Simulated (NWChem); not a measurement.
System meant: AlH₄SO₂Cl; SMILES of its parts S.[OH][Al]([OH])[Cl]

Here is an NWChem input.

```
start job
memory heap 200 mb stack 900 mb global 1100 mb
geometry units angstroms noautoz
  Al     0.596096    -0.144902     0.044318
  Cl    -0.831872    -1.725311    -0.216850
  O      1.062191     0.299127     1.643906
  H      1.825888    -0.139198     2.040570
  O      1.719641     0.099179    -1.236137
  H      1.647601    -0.453470    -2.024738
  S     -0.954176     1.830133    -0.152589
  H     -1.541448     1.654080     1.049823
  H     -0.063597     2.726425     0.323189
end
basis spherical
  * library def2-svp
end
dft
  xc pbe0
  iterations 4
  mulliken
end
task dft energy
```

End of the output:

```
    Atom       Charge   Shell Charges
 -----------   ------   -------------------------------------------------------
    1 Al  13    12.87   2.00  1.92  0.50  0.20  5.81  0.96  0.75  0.71
    2 Cl  17    17.14   2.00  1.96  1.04  0.80  5.82  2.26  3.26  0.01
    3 O    8     8.28   1.97  0.87  0.61  2.70  2.11  0.01
    4 H    1     0.91   0.55  0.17  0.19
    5 O    8     8.27   1.97  0.87  0.61  2.70  2.10  0.01
    6 H    1     0.91   0.55  0.17  0.19
    7 S   16    15.68   2.00  1.95  0.96  0.63  5.81  1.89  2.39  0.07
    8 H    1     0.97   0.60  0.28  0.08
    9 H    1     0.97   0.60  0.28  0.08

 center of mass
 --------------
 x =  -0.03332110 y =  -0.08000328 z =  -0.01295503

 moments of inertia (a.u.)
 ------------------
        1081.964817887570          -0.000000000000          -0.000000000000
          -0.000000000000         767.343857734653          -0.000000000000
          -0.000000000000          -0.000000000000        1292.473697058182

     Multipole analysis of the density
     ---------------------------------

     L   x y z        total         alpha         beta         nuclear
     -   - - -        -----         -----         ----         -------
     0   0 0 0     -0.000000    -33.000000    -33.000000     66.000000

     1   1 0 0     -0.162177     -0.081089     -0.081089     -0.000000
     1   0 1 0      1.133643      0.566822      0.566822      0.000000
     1   0 0 1      0.109366      0.054683      0.054683     -0.000000

     2   2 0 0    -36.948527   -146.692068   -146.692068    256.435608
     2   1 1 0     -4.778315      2.199221      2.199221     -9.176757
     2   1 0 1      0.697410      0.934966      0.934966     -1.172522
     2   0 2 0    -33.463550   -224.638895   -224.638895    415.814239
     2   0 1 1      1.758519     -2.275149     -2.275149      6.308818
     2   0 0 2    -35.617745    -95.463590    -95.463590    155.309435

 ------------------------------------------------------------------------
 dft energy failed                                                                                  0
 ------------------------------------------------------------------------
 ------------------------------------------------------------------------
  current input line :
    22: task dft energy
 ------------------------------------------------------------------------
 ------------------------------------------------------------------------
 This type of error is most commonly associated with calculations not reaching convergence criteria
 ------------------------------------------------------------------------
 For more information see the NWChem manual at https://nwchemgit.github.io

0:dft energy failed:Received an Error in Communication
```

**Question.** Find the fault in this run and fix the input.

**Answer.** Convergence was not reached. Cause: the SCF was allowed too few iterations. This input runs:
```
start job
memory heap 200 mb stack 900 mb global 1100 mb
geometry units angstroms noautoz
  Al     0.596096    -0.144902     0.044318
  Cl    -0.831872    -1.725311    -0.216850
  O      1.062191     0.299127     1.643906
  H      1.825888    -0.139198     2.040570
  O      1.719641     0.099179    -1.236137
  H      1.647601    -0.453470    -2.024738
  S     -0.954176     1.830133    -0.152589
  H     -1.541448     1.654080     1.049823
  H     -0.063597     2.726425     0.323189
end
basis spherical
  Al library def2-svp
  Cl library def2-svp
  O library def2-svp
  H library def2-svp
  S library def2-svp
end
dft
  xc pbe0
  iterations 150
  mulliken
end
task dft energy
```
It converges to -1252.84077 Ha (PBE0/def2-SVP).
